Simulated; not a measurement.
These are the eigenvalues of the occupied orbitals of an atom or ion with whole-number occupations (Ry). Calculated with a radial shooting solver on a logarithmic mesh with Libxc functionals: Dirac Kohn-Sham, LDA (Slater exchange, Perdew-Wang correlation), spin-unpolarised, spherical densities, finite nucleus; Fermi nuclear charge, rms radius of each element as measured or else 0.836 A^(1/3) + 0.57 fm.

1s1/2: -9923.055
2s1/2: -1899.347
2p1/2: -1838.689
2p3/2: -1452.063
3s1/2: -488.9213
3p1/2: -460.5364
3p3/2: -369.9953
3d3/2: -324.8379
3d5/2: -307.1577
4s1/2: -128.9073
4p1/2: -115.7387
4p3/2: -91.37016
4d3/2: -70.40075
4d5/2: -66.02547
4f5/2: -38.36986
4f7/2: -37.17044
5s1/2: -29.36120
5p1/2: -23.96879
5p3/2: -17.73472
5d3/2: -9.80894
5d5/2: -8.88292
6s1/2: -4.11900
6p1/2: -2.53089
6p3/2: -1.57718
5f5/2: -0.37141
7s1/2: -0.30735
5f7/2: -0.25249

Which element is it, and in what charge state? The configuration may be excited. Open shells, if any, are shared by 2j + 1.

Answer. Z = 98, californium, charge 0: Cf in [Rn] 5f10 7s2. The list shows which subshells hold electrons but not how many an open one holds; the 1s level, -4961.5 hartree, gives Z - s = 99.6 by -(Z - s)^2/2, which with screening and relativity narrows Z to a few neighbours, and the depths of the outer levels then fix element, charge and occupations together.

Time and hardware: the calculation behind this took 0.29 s on one thread (processor not recorded).
